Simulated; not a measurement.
Molecular dynamics of BF$_{2}$H$_{3}$O

The input (input.yaml):

```yaml
crystal:
  periodic: [false, false, false]
  atoms:
    - { symbol: B, position_ang: [0.011793, 0.17607, 0.133382] }
    - { symbol: O, position_ang: [0.017775, 0.029431, 1.672417] }
    - { symbol: H, position_ang: [-0.881408, -0.197941, 1.960853] }
    - { symbol: F, position_ang: [1.126417, -0.29158, -0.432066] }
    - { symbol: F, position_ang: [-1.181715, -0.158968, -0.392653] }
    - { symbol: H, position_ang: [0.092133, 1.549407, 0.203247] }
    - { symbol: H, position_ang: [0.026704, 1.17438, 1.180423] }
basis:
  gaussian: { orbitals: "6-31G*" }
hamiltonian:
  xc: pbe0
  dispersion: d4
md:
  timestep: 0.5
  n_steps: 200
  ensemble: nve
  temperature: 300.0
  initial_velocities: maxwell_boltzmann
  seed: 10527
```

Run as:

```bash
$ dft run input.yaml --threads 1 --pin off --max-ram 2048MiB --backend cpu --events-out ev --progress --plain --runs-dir out
```

It starts at the highest image of a converged band. Of that band: Neighbouring images differ by up to 1.9 eV, so the band resolves the path poorly. A vibrational analysis at the climbing image gives one clearly imaginary mode, 1465i cm⁻¹: a first-order saddle point.

Output, in part (step lines, the closing report, with atoms numbered from 0):

```
md step     0: t =     0.00 fs  T =   300.0 K  F+E_penalty+E_count = -8199.26425315 eV  E_kin = 0.193890 eV  conserved = -8199.07036315 eV  (24 SCF iters)
md step     1: t =     0.50 fs  T =   289.9 K  F+E_penalty+E_count = -8199.25752124 eV  E_kin = 0.187363 eV  conserved = -8199.07015869 eV  (28 SCF iters)
md step     2: t =     1.00 fs  T =   263.6 K  F+E_penalty+E_count = -8199.24016126 eV  E_kin = 0.170372 eV  conserved = -8199.06978885 eV  (28 SCF iters)
md step     3: t =     1.50 fs  T =   229.6 K  F+E_penalty+E_count = -8199.21776720 eV  E_kin = 0.148362 eV  conserved = -8199.06940528 eV  (28 SCF iters)
md step     4: t =     2.00 fs  T =   196.8 K  F+E_penalty+E_count = -8199.19628669 eV  E_kin = 0.127167 eV  conserved = -8199.06911923 eV  (28 SCF iters)
md step     5: t =     2.50 fs  T =   172.1 K  F+E_penalty+E_count = -8199.18020525 eV  E_kin = 0.111214 eV  conserved = -8199.06899123 eV  (29 SCF iters)
md step     6: t =     3.00 fs  T =   158.6 K  F+E_penalty+E_count = -8199.17153209 eV  E_kin = 0.102496 eV  conserved = -8199.06903608 eV  (28 SCF iters)
md step     7: t =     3.50 fs  T =   155.2 K  F+E_penalty+E_count = -8199.16954967 eV  E_kin = 0.100324 eV  conserved = -8199.06922569 eV  (28 SCF iters)
[... lines left out ...]
Total energy: -8200.92127746 eV, -301.3782981626 hartree
Atom 0 at    -0.028257    -0.281941     0.412894 Å, force    -1.021863    -1.970188     2.129866 eV/Å
Atom 1 at    -0.007027    -0.831549     1.681336 Å, force     1.007951     0.781372    -0.815399 eV/Å
Atom 2 at    -0.690493    -0.704038     2.338183 Å, force    -0.514307     0.111634    -0.365626 eV/Å
Atom 3 at     1.067468    -0.190018    -0.251891 Å, force     1.749168     0.396233    -0.607956 eV/Å
Atom 4 at    -1.137965    -0.115958    -0.251697 Å, force    -1.220936     0.680970    -0.340912 eV/Å
Atom 5 at     0.439728     9.838093    -3.834483 Å, force     0.354831    -1.332702    -1.158912 eV/Å
Atom 6 at     0.597828     9.244247    -4.350822 Å, force    -0.354845     1.332682     1.158939 eV/Å
Dipole moment:    -0.261919     0.105391     0.329216 e Å
```

The steps, from the saved trajectory:

| time (fs) | T (K) | potential energy less start (eV) | conserved less start (meV/atom) |
| --- | --- | --- | --- |
| 0 | 300 | 0.000 | 0.00 |
| 3 | 159 | 0.093 | 0.19 |
| 6 | 146 | 0.101 | 0.20 |
| 9 | 420 | -0.077 | 0.00 |
| 12 | 729 | -0.275 | 0.36 |
| 15 | 1662 | -0.879 | 0.17 |
| 18 | 2621 | -1.503 | -0.39 |
| 21 | 3013 | -1.756 | -0.34 |
| 24 | 2941 | -1.705 | 0.29 |
| 27 | 2950 | -1.711 | 0.28 |
| 30 | 2771 | -1.597 | 0.03 |
| 33 | 2555 | -1.458 | -0.13 |
| 36 | 2475 | -1.407 | -0.16 |
| 39 | 2499 | -1.420 | 0.16 |
| 42 | 2610 | -1.491 | 0.33 |
| 45 | 2820 | -1.628 | 0.10 |
| 48 | 3139 | -1.837 | -0.32 |
| 51 | 3096 | -1.808 | -0.21 |
| 54 | 2700 | -1.549 | 0.31 |
| 57 | 2532 | -1.442 | 0.15 |
| 60 | 2438 | -1.382 | 0.00 |
| 63 | 2521 | -1.436 | -0.10 |
| 66 | 2685 | -1.543 | -0.16 |
| 69 | 2818 | -1.627 | 0.16 |
| 72 | 3034 | -1.766 | 0.13 |
| 75 | 2970 | -1.726 | -0.06 |
| 78 | 2773 | -1.600 | -0.20 |
| 81 | 2617 | -1.498 | -0.01 |
| 84 | 2567 | -1.464 | 0.28 |
| 87 | 2651 | -1.519 | 0.03 |
| 90 | 2679 | -1.537 | -0.01 |
| 93 | 2836 | -1.639 | -0.04 |
| 96 | 2954 | -1.716 | -0.08 |
| 99 | 2819 | -1.626 | 0.23 |

The run went to its last step. The conserved energy stayed within 0.45 meV per atom of its start (net change 0.0089 meV per atom), so the integration is sound. The kinetic energy rose, since the run started high on the potential surface and went downhill. It ends in pieces (BF2HO + H2), so much of that is their flight and rotation, not heat. A run of 0.1 ps of so small a system gives no equilibrium averages. The orbitals stay closed-shell, which can raise the energy where a bond breaks towards radicals; this wasn't checked here.

Between its relaxed ends the band would form B1–H6, O2–H7 and break H6–H7. These pairs go: B1–H6 1.38 → 10.99 Å, O2–H7 1.25 → 11.76 Å, H6–H7 1.05 → 0.80 Å. In the last frame they stand as before the step (other bonds may differ from the relaxed reactants and products). It ends as BF2HO + H2. Pairs count as bonded within 1.25 times the sum of covalent radii (0.12 Å more for H–H).

Last frame:

```xyz
7
Properties=species:S:1:pos:R:3
B -0.028 -0.282 0.413
O -0.007 -0.832 1.681
H -0.691 -0.704 2.338
F 1.067 -0.190 -0.252
F -1.138 -0.116 -0.252
H 0.440 9.838 -3.834
H 0.598 9.244 -4.351
```

Time of the run: 4.6 min on 1 thread of Arm Neoverse V2 (shared host), peak memory 0.11 GiB.
